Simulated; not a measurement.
Lu I, configuration [Xe] 4f14 5d1 6s2. Calculated with a radial shooting solver on a logarithmic mesh with Libxc functionals: Dirac Kohn-Sham, PW91, spin-unpolarised, spherical densities, finite nucleus; open shells fill j = l - 1/2 first; Fermi nuclear charge, rms radius 5.37 fm.

Normalised radial functions P(r) = r R(r) (large component), r in bohr:

| r | 5s1/2 | 5d3/2 | 5d5/2 |
|---|---|---|---|
| 0.0008282 | 0.0477 | 0.0000 | 0.0000 |
| 0.001338 | 0.0691 | 0.0000 | 0.0000 |
| 0.00218 | 0.0978 | 0.0000 | 0.0000 |
| 0.003524 | 0.1315 | 0.0001 | 0.0001 |
| 0.005695 | 0.1631 | 0.0004 | 0.0002 |
| 0.009203 | 0.1729 | 0.0013 | 0.0009 |
| 0.01499 | 0.1240 | 0.0045 | 0.0035 |
| 0.02423 | -0.0173 | 0.0140 | 0.0116 |
| 0.03916 | -0.2126 | 0.0395 | 0.0342 |
| 0.06328 | -0.2481 | 0.0917 | 0.0824 |
| 0.1023 | 0.1012 | 0.1508 | 0.1404 |
| 0.1666 | 0.3887 | 0.1131 | 0.1125 |
| 0.2692 | -0.2002 | -0.1023 | -0.0866 |
| 0.4351 | -0.5118 | -0.2367 | -0.2260 |
| 0.7031 | 0.5651 | 0.0343 | 0.0141 |
| 1.145 | 1.0640 | 0.4551 | 0.4171 |
| 1.851 | 0.4521 | 0.6052 | 0.5817 |
| 2.992 | 0.0561 | 0.4872 | 0.4908 |
| 4.835 | 0.0014 | 0.2712 | 0.2913 |
| 7.876 | 0.0000 | 0.0909 | 0.1078 |
| 12.73 | 0.0000 | 0.0130 | 0.0178 |

5s1/2: eigenvalue -60.798 eV, 4 radial nodes at r = 0.0232, 0.0922, 0.240, 0.567 bohr, <r> = 1.17 bohr, 90 % of the charge inside 1.69 bohr. 5d3/2: eigenvalue -1.917 eV, 2 radial nodes at r = 0.221, 0.676 bohr, <r> = 2.85 bohr, 90 % of the charge inside 4.85 bohr. 5d5/2 (empty): eigenvalue -1.604 eV, 2 radial nodes at r = 0.226, 0.691 bohr, <r> = 3.03 bohr, 90 % of the charge inside 5.20 bohr.

Timing: the run behind this took 0.22 s of wall time on one thread (processor not recorded).
